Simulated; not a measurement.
bromotrifluoromethane (CBrF$_{3}$), singlet, at a GFN2-xTB geometry; PBE/def2-SVP.

This input is right and runs as meant.

The program was given this input:
Input:
```yaml
crystal:
  periodic: [false, false, false]
  atoms:
    - {symbol: F, position_ang: [-1.25521109, -0.59016274, -1.10733380]}
    - {symbol: C, position_ang: [-0.81788382, 0.01960982, -0.02293889]}
    - {symbol: F, position_ang: [-1.31527921, -0.58708967, 1.03701563]}
    - {symbol: F, position_ang: [-1.24067541, 1.26863000, -0.03657222]}
    - {symbol: Br, position_ang: [1.12022270, -0.02685878, 0.03141848]}
basis:
  gaussian:
    orbitals: def2-SVP
hamiltonian:
  xc: pbe
```

It converges to -2910.51247 Eh.

Edit:
```diff
   xc: pbe
+total_charge: 0.5
```

Question: What does the program do after this edit?

Answer: The charge isn't a whole number. The program stops before any SCF cycle: `Error: invalid value for 'total_charge': a molecule in open space takes a whole number`.

Edit:
```diff
 crystal:
-  periodic: [false, false, false]
   atoms:
```

Question: What happens when this is run?

Answer: periodic was left out. The program stops before any SCF cycle: `Error: YAML parse error: error: line 2 column 3: crystal: missing field 'lattice' (a structure is typed as 'lattice' and 'atoms', a molecule's as 'atoms' in Å alone, or read from a run's directory, 'checkpoint')`.

Edit:
```diff
   xc: pbe
+accuracy: tight
```

Question: What does the program do after this edit?

Answer: accuracy has a value that isn't offered. The program stops before any SCF cycle: `Error: YAML parse error: error: line 14 column 1: unknown variant 'tight', expected one of low, medium, high`.

Edit:
```diff
   xc: pbe
+total_charge: 1
```

Question: Predict the outcome of the edited job.

Answer: The charge was typed as 1. The run ends without an error, but with the wrong result: -2910.08711 Eh against -2910.51247 Eh for the correct input (266.9 kcal/mol). Signs: <S^2> 0.75 in place of 0.00.
